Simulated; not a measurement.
Molecular dynamics of BBrFH₃

Input:

```yaml
crystal:
  periodic: [false, false, false]
  atoms:
    - { symbol: B, position_ang: [0.009608, -0.19106, 0.042498] }
    - { symbol: F, position_ang: [0.004673, 0.15935, 1.548767] }
    - { symbol: H, position_ang: [1.070392, 0.089462, -0.464137] }
    - { symbol: H, position_ang: [-1.072078, 0.017717, -0.45465] }
    - { symbol: Br, position_ang: [0.084522, -2.317255, 0.574097] }
    - { symbol: H, position_ang: [0.047584, -1.041414, 1.675725] }
basis:
  gaussian: { orbitals: def2-SVP }
hamiltonian:
  xc: pbe
  dispersion: d4
md:
  timestep: 0.5
  n_steps: 200
  ensemble: nve
  temperature: 100.0
  initial_velocities: maxwell_boltzmann
  seed: 5598
```

Command:

```bash
$ dft run input.yaml --threads 1 --pin off --max-ram 2048MiB --backend cpu --events-out ev --progress --plain --runs-dir out
```

It starts at the highest image of a converged band, a first-order saddle point between two minima.

Output, in part (step lines, the closing report, with atoms numbered from 0):

```
md step     0: t =     0.00 fs  T =   100.0 K  F+E_penalty+E_count = -73463.00855835 eV  E_kin = 0.051704 eV  conserved = -73462.95685435 eV  (24 SCF iters)
md step     1: t =     0.50 fs  T =    99.1 K  F+E_penalty+E_count = -73463.00810907 eV  E_kin = 0.051257 eV  conserved = -73462.95685251 eV  (28 SCF iters)
md step     2: t =     1.00 fs  T =    96.6 K  F+E_penalty+E_count = -73463.00678470 eV  E_kin = 0.049938 eV  conserved = -73462.95684682 eV  (28 SCF iters)
md step     3: t =     1.50 fs  T =    92.5 K  F+E_penalty+E_count = -73463.00467644 eV  E_kin = 0.047838 eV  conserved = -73462.95683806 eV  (28 SCF iters)
md step     4: t =     2.00 fs  T =    87.2 K  F+E_penalty+E_count = -73463.00192417 eV  E_kin = 0.045097 eV  conserved = -73462.95682739 eV  (28 SCF iters)
md step     5: t =     2.50 fs  T =    81.0 K  F+E_penalty+E_count = -73462.99869785 eV  E_kin = 0.041882 eV  conserved = -73462.95681614 eV  (28 SCF iters)
md step     6: t =     3.00 fs  T =    74.2 K  F+E_penalty+E_count = -73462.99517656 eV  E_kin = 0.038371 eV  conserved = -73462.95680552 eV  (28 SCF iters)
md step     7: t =     3.50 fs  T =    67.2 K  F+E_penalty+E_count = -73462.99152927 eV  E_kin = 0.034733 eV  conserved = -73462.95679643 eV  (28 SCF iters)
[... lines left out ...]
Total energy: -73463.03305396 eV, -2699.7166697007 hartree
Atom 0 at     0.018775    -0.496648    -0.115408 Å, force    -0.095451     0.102791     0.063952 eV/Å
Atom 1 at    -0.003398     0.481047     1.807367 Å, force     0.049456    -0.742591    -0.011672 eV/Å
Atom 2 at     1.056741    -0.035560    -0.520162 Å, force     0.112480    -0.046431     0.055652 eV/Å
Atom 3 at    -1.060121    -0.021383    -0.387421 Å, force    -0.033626    -0.208534    -0.015430 eV/Å
Atom 4 at     0.086255    -2.358232     0.527895 Å, force    -0.060583     0.443783     0.023777 eV/Å
Atom 5 at    -0.034281    -0.415094     2.146323 Å, force     0.027725     0.450983    -0.116280 eV/Å
Dipole moment:    -0.014113    -0.057470     0.234050 e Å
```

The steps, from the saved trajectory:

| time (fs) | T (K) | potential energy less start (eV) | conserved less start (meV/atom) |
| --- | --- | --- | --- |
| 0.0 | 100 | 0.000 | 0.00 |
| 3.0 | 74 | 0.013 | 0.01 |
| 6.0 | 36 | 0.033 | 0.01 |
| 9.0 | 22 | 0.040 | 0.02 |
| 12.0 | 43 | 0.030 | 0.01 |
| 15.0 | 63 | 0.019 | 0.01 |
| 18.0 | 71 | 0.015 | 0.01 |
| 21.0 | 77 | 0.012 | 0.01 |
| 24.0 | 104 | -0.002 | 0.01 |
| 27.0 | 136 | -0.019 | 0.01 |
| 30.0 | 168 | -0.035 | 0.01 |
| 33.0 | 196 | -0.049 | 0.01 |
| 36.0 | 217 | -0.060 | 0.01 |
| 39.0 | 255 | -0.080 | 0.00 |
| 42.0 | 272 | -0.089 | 0.01 |
| 45.0 | 274 | -0.090 | 0.00 |
| 48.0 | 235 | -0.070 | 0.01 |
| 51.0 | 193 | -0.048 | 0.01 |
| 54.0 | 168 | -0.035 | 0.01 |
| 57.0 | 166 | -0.034 | 0.02 |
| 60.0 | 192 | -0.048 | 0.00 |
| 63.0 | 216 | -0.060 | 0.00 |
| 66.0 | 228 | -0.066 | 0.02 |
| 69.0 | 242 | -0.074 | 0.00 |
| 72.0 | 232 | -0.068 | 0.01 |
| 75.0 | 210 | -0.057 | 0.01 |
| 78.0 | 172 | -0.037 | 0.00 |
| 81.0 | 124 | -0.012 | 0.01 |
| 84.0 | 91 | 0.005 | 0.02 |
| 87.0 | 89 | 0.006 | 0.00 |
| 90.0 | 91 | 0.005 | 0.02 |
| 93.0 | 117 | -0.009 | 0.00 |
| 96.0 | 135 | -0.018 | 0.00 |
| 99.0 | 142 | -0.022 | 0.01 |

The run went to its last step. The conserved energy stayed within 0.022 meV per atom of its start (net change 0.0057 meV per atom), so the integration is sound. The kinetic energy rose, since the run started high on the potential surface and went downhill. It ends in pieces (BBrH2 + FH), so much of that is their flight and rotation, not heat. A run of 0.1 ps of so small a system gives no equilibrium averages. The orbitals stay closed-shell, which can raise the energy where a bond breaks towards radicals; this wasn't checked here.

Between its relaxed ends the band would form B1–Br5, F2–H6 and break B1–F2, Br5–H6. These pairs go: B1–Br5 2.19 → 1.97 Å, F2–H6 1.21 → 0.96 Å, B1–F2 1.55 → 2.16 Å, Br5–H6 1.69 → 2.53 Å. In the last frame they stand as after the step (other bonds may differ from the relaxed reactants and products). It ends as BBrH2 + FH. Pairs count as bonded within 1.25 times the sum of covalent radii (0.12 Å more for H–H).

Last frame:

```xyz
6
Properties=species:S:1:pos:R:3
B 0.019 -0.497 -0.115
F -0.003 0.481 1.807
H 1.057 -0.036 -0.520
H -1.060 -0.021 -0.387
Br 0.086 -2.358 0.528
H -0.034 -0.415 2.146
```

Run time: 4.4 min on 1 thread of Arm Neoverse V2, with other jobs on the host, peak memory 0.15 GiB.
